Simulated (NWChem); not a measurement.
System: AlH5SO3; SMILES of its parts S.[OH][Al]([OH])[OH]

NWChem input:

```
start job
memory heap 200 mb stack 900 mb global 1100 mb
geometry units angstroms noautoz
  Al    -0.119599    -0.573642    -0.029087
  O      1.196509    -0.722401     1.089471
  H      1.021322    -1.104124     1.963965
  O     -1.641917    -1.231082     0.447728
  H     -2.373204    -1.291339    -0.185489
  O      0.357280    -0.426777    -1.716683
  H      0.954468    -1.084094    -2.109340
  S     -0.155851     1.999342    -0.107420
  H      0.993154     1.826862     0.610280
  H      0.419832     1.460312    -1.249742
end
basis spherical
  * library 6-31g*
end
dft
  xc xcamb88 1.00 lyp 1.0 hfexch 1.00
  cam 0.33 cam_alpha 0.0 cam_beta 1.0
  iterations 150
  mulliken
end
task dft energy
```

Excerpt of the output:

```
             Northwest Computational Chemistry Package (NWChem) 7.3.0
             --------------------------------------------------------

 C1  symmetry detected

                             Geometry "geometry" -> ""
                             -------------------------

 Output coordinates in angstroms (scale by  1.889725989 to convert to a.u.)

  No.       Tag          Charge          X              Y              Z
 ---- ---------------- ---------- -------------- -------------- --------------
    1 Al                  13.0000    -0.02980299     0.66684598     0.04502368
    2 O                    8.0000     1.63512332     0.83151661     0.49927632
    3 H                    1.0000     2.22160841     1.35492821    -0.06924653
    4 O                    8.0000    -0.56496263     1.55237755    -1.33572611
    5 H                    1.0000    -1.50754029     1.59961799    -1.55638661
    6 O                    8.0000    -1.11379759     0.22100409     1.35770944
    7 H                    1.0000    -1.12181813     0.74285850     2.17653928
    8 S                   16.0000     0.02919418    -1.86948385    -0.39229462
    9 H                    1.0000     1.27029236    -1.72195874     0.15812958
   10 H                    1.0000    -0.59311520    -1.57188811     0.81229311

 Effective nuclear repulsion energy (a.u.)     297.5746489280

                                 NWChem DFT Module
                                 -----------------

 Summary of "ao basis" -> "ao basis" (spherical)
 ------------------------------------------------------------------------------
       Tag                 Description            Shells   Functions and Types
 ---------------- ------------------------------  ------  ---------------------
 Al                          6-31g*                  8       18   4s3p1d
 O                           6-31g*                  6       14   3s2p1d
 H                           6-31g*                  2        2   2s
 S                           6-31g*                  8       18   4s3p1d

            General Information
            -------------------
          SCF calculation type: DFT
          Wavefunction type:  closed shell.
          No. of atoms     :    10
          No. of electrons :    58
           Alpha electrons :    29
            Beta electrons :    29
          Charge           :     0
          Spin multiplicity:     1
          Use of symmetry is: off; symmetry adaption is: off
          Maximum number of iterations: 150
          AO basis - number of functions:    88
                     number of shells:    44
          Convergence on energy requested:  1.00D-06
          Convergence on density requested:  1.00D-05
          Convergence on gradient requested:  5.00D-04

              XC Information
              --------------
                     Hartree-Fock (Exact) Exchange  1.000
                   CAM-Becke88 Exchange Functional  1.000
              Lee-Yang-Parr Correlation Functional  1.000

           Range-Separation Parameters
           ---------------------------
           Alpha           :  0.00
           Beta            :  1.00
           Gamma           :  0.33
           Short-Range HF  :     F

             Grid Information
             ----------------
          Grid used for XC integration:  medium
          Radial quadrature: Mura-Knowles
          Angular quadrature: Lebedev.
          Tag              B.-S. Rad. Rad. Pts. Rad. Cut. Ang. Pts.
          ---              ---------- --------- --------- ---------
          Al                  1.25       88           9.0       590
          O                   0.60       49          10.0       434
          H                   0.35       45          11.0       434
          S                   1.00       88          10.0       590
          Grid pruning is: on
          Number of quadrature shells:   548
          Spatial weights used:  Erf1

      Superposition of Atomic Density Guess
      -------------------------------------

 Sum of atomic energies:        -866.06855105

      Non-variational initial energy
      ------------------------------

 Total energy =    -867.139955
 1-e energy   =   -1790.045315
 2-e energy   =     625.330711
 HOMO         =      -0.366124
 LUMO         =      -0.018640

     ---------------------------------------------
      Total Density - Mulliken Population Analysis
     ---------------------------------------------

    Atom       Charge   Shell Charges
 -----------   ------   -------------------------------------------------------
    1 Al  13    11.52   2.00  2.00  5.97  0.51  0.60  0.06  0.13  0.24
    2 O    8     9.15   2.00  0.94  3.19  0.92  2.10  0.01
    3 H    1     0.44   0.35  0.09
    4 O    8     9.15   2.00  0.94  3.19  0.92  2.10  0.01
    5 H    1     0.44   0.35  0.09
    6 O    8     9.15   2.00  0.94  3.17  0.92  2.11  0.01
    7 H    1     0.45   0.35  0.10
    8 S   16    16.29   2.00  2.00  5.98  1.30  2.98  0.57  1.42  0.04
    9 H    1     0.72   0.39  0.33
   10 H    1     0.71   0.37  0.34

   convergence    iter        energy       DeltaE   RMS-Dens  Diis-err
 ---------------- ----- ----------------- --------- --------- ---------
 d= 0,ls=0.0,diis     1   -868.3908710663 -1.17D+03  1.59D-02  1.70D+00
 d= 0,ls=0.0,diis     2   -868.4061699997 -1.53D-02  6.92D-03  1.83D+00
 d= 0,ls=0.0,diis     3   -868.5659830452 -1.60D-01  1.24D-03  1.49D-02
 d= 0,ls=0.0,diis     4   -868.5678092723 -1.83D-03  2.77D-04  3.40D-04
 d= 0,ls=0.0,diis     5   -868.5678813049 -7.20D-05  1.13D-04  3.17D-05
  Resetting Diis
 d= 0,ls=0.0,diis     6   -868.5678881509 -6.85D-06  3.51D-05  1.47D-05
 d= 0,ls=0.0,diis     7   -868.5678898808 -1.73D-06  1.38D-05  6.13D-07
 d= 0,ls=0.0,diis     8   -868.5678899688 -8.80D-08  4.93D-06  5.99D-07

         Total DFT energy =     -868.567889968784
      One electron energy =    -1795.569939000155
           Coulomb energy =      700.685943880889
    Exchange-Corr. energy =      -71.258543777557
 Nuclear repulsion energy =      297.574648928038

 Numeric. integr. density =       57.999979228391

                       DFT Final Molecular Orbital Analysis
                       ------------------------------------

 Vector   27  Occ=2.000000D+00  E=-3.873171D-01
              MO Center= -2.5D-01,  5.6D-01,  5.3D-01, r^2= 3.6D+00
   Bfn.  Coefficient  Atom+Function         Bfn.  Coefficient  Atom+Function
  ----- ------------  ---------------      ----- ------------  ---------------
    54      0.354264   6 O  py               22     -0.276114   2 O  py
    58      0.272432   6 O  py               26     -0.220738   2 O  py
    53     -0.208331   6 O  px               55     -0.197643   6 O  pz
    38      0.183051   4 O  py               39     -0.173939   4 O  pz
    57     -0.171574   6 O  px               59     -0.147870   6 O  pz

 Vector   28  Occ=2.000000D+00  E=-3.815117D-01
              MO Center= -4.2D-01,  8.8D-01, -9.9D-01, r^2= 3.0D+00
   Bfn.  Coefficient  Atom+Function         Bfn.  Coefficient  Atom+Function
  ----- ------------  ---------------      ----- ------------  ---------------
    38      0.454431   4 O  py               42      0.346454   4 O  py
    39      0.304742   4 O  pz               74      0.284995   8 S  py
    43      0.233139   4 O  pz               78      0.174652   8 S  py
    75     -0.126134   8 S  pz               70     -0.107643   8 S  py
    54     -0.096033   6 O  py               12      0.092319   1 Al py

 Vector   29  Occ=2.000000D+00  E=-3.757436D-01
              MO Center=  6.7D-01,  2.1D-01,  2.8D-01, r^2= 3.9D+00
   Bfn.  Coefficient  Atom+Function         Bfn.  Coefficient  Atom+Function
  ----- ------------  ---------------      ----- ------------  ---------------
    22      0.363021   2 O  py               74      0.346365   8 S  py
    23      0.285534   2 O  pz               26      0.283057   2 O  py
    53     -0.224572   6 O  px               27      0.223182   2 O  pz
    78      0.208816   8 S  py               57     -0.172961   6 O  px
    39     -0.167485   4 O  pz               70     -0.131009   8 S  py

 Vector   30  Occ=0.000000D+00  E= 7.960962D-02
              MO Center= -1.2D-01,  5.2D-01,  1.7D-01, r^2= 6.7D+00
   Bfn.  Coefficient  Atom+Function         Bfn.  Coefficient  Atom+Function
  ----- ------------  ---------------      ----- ------------  ---------------
    10      1.313127   1 Al s                86      0.566261   9 H  s
    76     -0.504322   8 S  s                56     -0.425306   6 O  s
    40     -0.404112   4 O  s                24     -0.379033   2 O  s
    77     -0.302979   8 S  px               78     -0.289804   8 S  py
    72     -0.241011   8 S  s                79     -0.205415   8 S  pz

 Vector   31  Occ=0.000000D+00  E= 8.996531D-02
              MO Center=  1.3D-01, -1.4D+00, -7.9D-02, r^2= 4.5D+00
   Bfn.  Coefficient  Atom+Function         Bfn.  Coefficient  Atom+Function
  ----- ------------  ---------------      ----- ------------  ---------------
    86     -0.991702   9 H  s                77      0.908003   8 S  px
    88      0.756998  10 H  s                73      0.392297   8 S  px
    12      0.279189   1 Al py               76      0.223650   8 S  s
    10      0.216700   1 Al s                56     -0.214125   6 O  s
    85     -0.206946   9 H  s                79     -0.195697   8 S  pz

[...]
```

Level: LC-BLYP (range parameter 0.33 per bohr)/6-31G* (spherical d). Geometry: optimised at PBE-D3(BJ)/def2-SVP.
